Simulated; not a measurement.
`C[CH2][GeH2][SiH3]` + `C#CO` → `C#C[O][GeH2][SiH3]` + `CC`  (ligand exchange at a Ge–C bond)

Computed with an electronic-structure code on PBE0-D4/def2-TZVP structures; ΔE is electronic, products minus reactants. CCSD(T)/CBS is the MP2 limit (def2-TZVPP, def2-QZVPP) plus CCSD(T) − MP2 in def2-TZVPP, frozen cores. This one scheme is used for every species. DFT in def2-TZVPP. For Ge outer-core shells are correlated without core-valence functions, which leaves a few kJ/mol of doubt a bond. Scalar relativity is left out up to krypton. One conformer a species, not always the lowest.

`C[CH2][GeH2][SiH3]`:

```xyz
14

C    -0.902   -1.368    0.985
C    -0.352   -1.296   -0.432
Ge   -0.197    0.546   -1.108
Si    1.310    1.828    0.219
H    -1.895   -0.917    1.053
H    -0.258   -0.843    1.695
H    -0.988   -2.404    1.326
H     0.638   -1.755   -0.491
H    -0.993   -1.845   -1.127
H     0.292    0.533   -2.571
H    -1.591    1.210   -1.086
H     2.662    1.204    0.201
H     0.848    1.889    1.632
H     1.425    3.219   -0.296
```

`C#CO`:

```xyz
5

C    -1.061    0.014   -0.336
C     0.052    0.142    0.088
O     1.240    0.350    0.577
H    -2.046   -0.106   -0.714
H     1.815   -0.400    0.386
```

`C#C[O][GeH2][SiH3]`:

```xyz
11

C    -1.319    0.177   -2.123
C    -0.872    0.950   -1.317
O    -0.393    1.767   -0.451
Ge    0.544    1.041    0.960
Si    0.497   -1.329    0.697
H    -1.729   -0.474   -2.856
H     1.932    1.693    0.850
H    -0.187    1.588    2.196
H    -0.900   -1.820    0.737
H     1.181   -1.720   -0.556
H     1.247   -1.873    1.863
```

`CC`:

Cartesian coordinates in Å:
```
C 0.650 -0.280 -0.275
C -0.650 0.280 0.275
H 0.971 0.260 -1.169
H 1.457 -0.209 0.459
H 0.547 -1.333 -0.547
H -0.971 -0.260 1.169
H -1.457 0.209 -0.459
H -0.547 1.333 0.547
```

Task: Is it downhill or uphill in electronic energy at CCSD(T)/CBS, and by how much? (Best estimate.)

Result: The calculation gave: Downhill: ΔE = -56.1 kJ/mol.

Task: What do these levels give: ωB97X-V, PBE0, HF/def2-TZVPP, MP2/def2-TZVPP, MP2/def2-QZVPP, MP2/CBS(def2)? (An estimate is asked.)

Result: The calculation gave: ωB97X-V -62.7, PBE0 -56.3, HF/def2-TZVPP -74.6, MP2/def2-TZVPP -59.7, MP2/def2-QZVPP -59.1, MP2/CBS(def2) -57.7 kJ/mol.

Largest T1 diagnostic among the species: 0.013.

In def2-TZVPP, CCSD(T) changes the Hartree–Fock value by +16.5 kJ/mol (the triples alone add +0.0 kJ/mol) and MP2 changes it by +14.9 kJ/mol.

Wall times of runs on species here (5 to 14 atoms): PBE0-D4/def2-TZVPP single point (4 runs), 0.45 to 4.6 s each on 2 to 4 threads, plus one NVIDIA H100 GPU for one of the runs; CCSD(T)/def2-TZVPP single point (4 runs), 2.7 s to 5.3 min each on 2 to 4 threads, plus one NVIDIA H100 GPU for one of the runs; PBE0-D4/def2-TZVP vibrational analysis (3 runs), 10 s to 4 min each on 2 to 4 threads; CCSD(T)/def2-QZVPP single point (2 runs), 33 s to 4.8 min each on 2 to 4 threads. They ran on various AMD EPYC and Arm Neoverse processors (where recorded). Some hosts and some GPUs were shared, and the program was a development build.
